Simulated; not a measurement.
Reactions of H$_{4}$OSeSi (`O[SiH2][SeH]`).

Isolated molecules relaxed with PBE0-D4/def2-TZVP; ΔE leaves out vibrations. CCSD(T)/CBS is the MP2 limit (def2-TZVPP, def2-QZVPP) plus CCSD(T) − MP2 in def2-TZVPP, frozen cores. This one scheme is used for every species. Functionals use def2-TZVPP. No spin–orbit coupling; open shells (•) take unrestricted orbitals. For Ge, Se outer-core shells are correlated without core-valence functions, which leaves a few kJ/mol of doubt a bond. Scalar relativity is left out up to krypton. Each species was taken in one conformer, which may not be the lowest.

```json
{"reaction": "`O[SiH2][SeH]` + `C[NH][GeH3]` → `C[N]([GeH3])[SiH2]O` + H₂Se", "PBE0-D4 (eV)": "-0.03", "MP2/CBS(def2) (eV)": "-0.09", "CCSD/CBS(def2) (eV)": "-0.09", "CCSD(T)/CBS(def2) (eV)": "-0.10"}
{"reaction": "`O[SiH2][SeH]` + `P[SeH]` → `P[Se][SiH2][SeH]` + H₂O", "PBE0-D4 (eV)": "0.19", "MP2/CBS(def2) (eV)": "0.16", "CCSD/CBS(def2) (eV)": "0.27", "CCSD(T)/CBS(def2) (eV)": "0.23"}
{"reaction": "`O[SiH2][SeH]` + `[NH2][AlH2]` → `[NH2][AlH][SeH]` + silanol", "PBE0-D4 (eV)": "-0.52", "MP2/CBS(def2) (eV)": "-0.56", "CCSD/CBS(def2) (eV)": "-0.56", "CCSD(T)/CBS(def2) (eV)": "-0.55"}
{"reaction": "`O[SiH2][SeH]` + `[OH][GeH]([SiH3])[SH]` → `[OH][GeH]([SH])[SeH]` + `O[SiH2][SiH3]`", "PBE0-D4 (eV)": "0.27", "MP2/CBS(def2) (eV)": "0.35", "CCSD/CBS(def2) (eV)": "0.33", "CCSD(T)/CBS(def2) (eV)": "0.32"}
{"reaction": "`O[SiH2][SeH]` + `O[SiH2]F` → `O[SiH](F)[SeH]` + silanol", "PBE0-D4 (eV)": "0.01", "MP2/CBS(def2) (eV)": "0.03", "CCSD/CBS(def2) (eV)": "0.03", "CCSD(T)/CBS(def2) (eV)": "0.03"}
{"reaction": "`O[SiH2][SeH]` + `OCF` → `FCO[SiH2][SeH]` + H₂O", "PBE0-D4 (eV)": "0.03", "MP2/CBS(def2) (eV)": "-0.03", "CCSD/CBS(def2) (eV)": "-0.01", "CCSD(T)/CBS(def2) (eV)": "-0.02"}
{"reaction": "`O[SiH2][SeH]` → `[SeH]`• + `O[SiH2]`•", "PBE0-D4 (eV)": "3.65", "MP2/CBS(def2) (eV)": "3.97", "CCSD/CBS(def2) (eV)": "3.72", "CCSD(T)/CBS(def2) (eV)": "3.82"}
{"reaction": "`O[SiH2][SeH]` + `[OH][GeH2][OH]` → `O[SiH2][O][GeH2][OH]` + H₂Se", "PBE0-D4 (eV)": "-0.53", "MP2/CBS(def2) (eV)": "-0.59", "CCSD/CBS(def2) (eV)": "-0.66", "CCSD(T)/CBS(def2) (eV)": "-0.63"}
{"reaction": "`O[SiH2][SeH]` + CH₃SH → `CS[SiH2][SeH]` + H₂O", "PBE0-D4 (eV)": "0.23", "MP2/CBS(def2) (eV)": "0.24", "CCSD/CBS(def2) (eV)": "0.34", "CCSD(T)/CBS(def2) (eV)": "0.29"}
{"reaction": "`O[SiH2][SeH]` + `OC([SiH3])BF` → `O[SiH2]C(O)[SiH3]` + `FB[SeH]`", "PBE0-D4 (eV)": "0.15", "MP2/CBS(def2) (eV)": "0.11", "CCSD/CBS(def2) (eV)": "0.12", "CCSD(T)/CBS(def2) (eV)": "0.11"}
```

Largest T1 diagnostic: 0.015, for `O[SiH2]`•.

Wall-clock times of runs on species here (2 to 14 atoms): PBE0-D4/def2-TZVPP single point (26 runs), 0.2 to 19 s each on 2 to 4 threads, plus one NVIDIA H100 GPU for one of the runs; MP2/def2-QZVPP single point (20 runs), 4.3 to 74 s each on 2 to 4 threads, plus one NVIDIA H100 GPU for 2 of the runs; CCSD(T)/def2-TZVPP single point (26 runs), 0.3 s to 7 min each on 2 to 4 threads, plus one NVIDIA H100 GPU for 3 of the runs; PBE0-D4/def2-TZVP vibrational analysis (19 runs), 0.8 s to 7.7 min each on 2 to 4 threads. They ran on various AMD EPYC, Arm Neoverse and Intel Xeon processors (where recorded). Some hosts and some GPUs were shared, and the program was a development build.
